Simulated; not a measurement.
Species: Fm86+. Configuration: [Ne] 3s2 3p2.

Method: Dirac Kohn-Sham, PBE, spin-unpolarised, spherical densities, point nucleus; open shells are shared between the two j in proportion to 2j + 1; computed with a radial shooting solver on a logarithmic mesh with Libxc functionals.

Energy parts (Ry):
| part | energy |
|---|---|
| total | -48577.6036 |
| kinetic | 67726.6509 |
| electron-nucleus | -119202.5192 |
| Hartree | 3386.1069 |
| exchange-correlation | -487.8422 |

Orbitals (lengths in bohr, moments of r in powers of bohr):
| orbital | occ. | eigenvalue (Ry) | <r> | <r^4> | <r^2> |
|---|---|---|---|---|---|
| 1s1/2 | 2 | -11130.05 | 0.01196 | 1.226e-07 | 0.0002037 |
| 2s1/2 | 2 | -2643.558 | 0.04887 | 0.00001517 | 0.002901 |
| 2p1/2 | 2 | -2583.681 | 0.03905 | 8.395e-06 | 0.001955 |
| 2p3/2 | 4 | -2143.222 | 0.05011 | 0.00001815 | 0.003054 |
| 3s1/2 | 2 | -1062.469 | 0.1211 | 0.0004279 | 0.01692 |
| 3p1/2 | 0.666667 | -1041.074 | 0.1123 | 0.0003446 | 0.01482 |
| 3p3/2 | 1.33333 | -919.8920 | 0.1290 | 0.0005691 | 0.01933 |

The highest occupied level is 3p3/2 at -12515.8 eV. The density falls to 0.001 e/bohr^3 at r = 0.40 bohr. For comparison, the ionisation energy in NIST's Atomic Spectra Database is 14180 eV (theoretical). In exact Kohn-Sham theory the highest level is minus the ionisation energy, but local and semilocal functionals leave it too shallow, through self-interaction and a potential that decays too fast; potentials with the right tail come closer. Summed over all electrons, <r^2> = 0.09183 bohr^2, which gives a Langevin (diamagnetic) susceptibility term of -0.0727 x 10^-6 cm^3/mol.

Beside tabulated values, note that spin-unpolarised runs miss the spin-polarisation part of the exchange energy of open shells.

The run behind this needed 0.06 s of wall time on one thread (processor not recorded).
